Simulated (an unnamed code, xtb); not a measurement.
One start, two levels: C2H10OSi2 (intended: SMILES C[SiH2][Si@@H](C)O), positions of C1 and Si3 exchanged.

```xyz
15

C     -0.5855    -0.7978     0.7739
Si    -0.4107    -0.1370    -1.3515
Si     0.3940     1.5458    -1.4061
C      1.1170    -0.8750     1.5341
O     -1.5493     0.3233     1.6453
H      0.4762     1.8817    -2.4600
H      1.4062     1.4857    -0.9565
H     -0.2229     2.2685    -0.8337
H     -1.7504    -0.0608    -1.9520
H      0.4139    -1.0993    -2.0966
H     -1.2069    -2.1294     0.8257
H      1.7432    -1.5921     0.9649
H      1.0359    -1.2097     2.5886
H      1.5829     0.1313     1.4999
H     -2.4435     0.2645     1.2240
```
Charge 0, spin multiplicity 1.

With GFN2-xTB as run in xtb the first stationary point (minimum) lies 428.9 kcal/mol below the start; it is the isomer that the exchange sets up (relative to the intended structure: lost C1–H6, C1–H7, C1–H8, Si3–C4 …; formed C1–C4, C1–O5, C1–H11, Si3–H6 …), SMILES C[C@@H](O)[SiH2][SiH3]; point group C1.

Question: What does B3LYP (VWN5)/def2-TZVP, restricted in the unnamed code give from the same start?

Answer: The same connectivity: the first stationary point (minimum) lies 298.3 kcal/mol below the start; it is the isomer that the exchange sets up (relative to the intended structure: lost C1–H6, C1–H7, C1–H8, Si3–C4 …; formed C1–C4, C1–O5, C1–H11, Si3–H6 …), SMILES C[C@@H](O)[SiH2][SiH3]; point group C1.
Bonds (Å): C1–Si2 1.917, C1–C4 1.521, C1–O5 1.443, C1–H11 1.099, Si2–Si3 2.354, Si2–H9 1.491, Si2–H10 1.489, Si3–H6 1.485, Si3–H7 1.485, Si3–H8 1.483, C4–H12 1.092, C4–H13 1.093, C4–H14 1.092, O5–H15 0.964; angles (°): Si2–C1–C4 114.3, Si2–C1–O5 110.1, Si2–C1–H11 107.8, C4–C1–O5 106.9, C4–C1–H11 108.2, O5–C1–H11 109.4, C1–Si2–Si3 113.4, C1–Si2–H9 107.1, C1–Si2–H10 110.0, Si3–Si2–H9 108.7, Si3–Si2–H10 110.0, H9–Si2–H10 107.4, Si2–Si3–H6 109.3, Si2–Si3–H7 111.2 (the first ones only). B3LYP (VWN5): Another start of this set ends 53.7 kcal/mol lower at this level (the intended structure, SMILES C[SiH2][Si@@H](C)O; C1). Bonds are judged by distance (1.2 times the sum of covalent radii, 1.32 for bridging hydrogen, 1.5 where pieces are held stiffly; atoms across a flat four-ring of two O, N, S or halogen bridges, and doubly bridged s-block atoms, are not joined).
